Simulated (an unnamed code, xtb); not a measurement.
One start, two levels: [WHF4]+, start shape: trigonal bipyramidal, trans F/F.

```xyz
6

W      0.0388    -0.0236     0.0050
F      0.7525     1.4893     1.5974
F     -0.6749    -1.5364    -1.5874
F     -0.0831     1.6754    -1.5545
F     -1.7995    -0.5286     1.3087
H      1.7663    -1.0760     0.2306
```
Charge +1, spin multiplicity 1.

With GFN2-xTB in xtb 6.7.1 the first stationary point (minimum) lies 86.4 kcal/mol below the start; the intended bonds are there, in a shape that is distorted square pyramidal, H at the apex; point group C4v.

What does B3LYP (VWN5)/def2-TZVP with def2 ECPs, restricted in the unnamed code give from the same start?

The same connectivity: the first stationary point (minimum) lies 252.2 kcal/mol below the start; the intended bonds are there, in a shape that is five-coordinate with largest angles of 159° and 129°, trans F/F; point group C2v.
Bond lengths (Å): W1–F2 1.809, W1–F3 1.809, W1–F4 1.791, W1–F5 1.791, W1–H6 1.683; angles (°): F2–W1–F3 158.8, F2–W1–F4 94.6, F2–W1–F5 94.6, F2–W1–H6 79.4, F3–W1–F4 94.6, F3–W1–F5 94.6, F3–W1–H6 79.4, F4–W1–F5 128.7, F4–W1–H6 115.6, F5–W1–H6 115.6. Spin–orbit coupling is left out, which matters for heavy atoms. Bonds are judged by distance (1.2 times the sum of covalent radii, 1.32 for bridging hydrogen, 1.5 where pieces are held stiffly; atoms across a flat four-ring of two O, N, S or halogen bridges, and doubly bridged s-block atoms, are not joined).
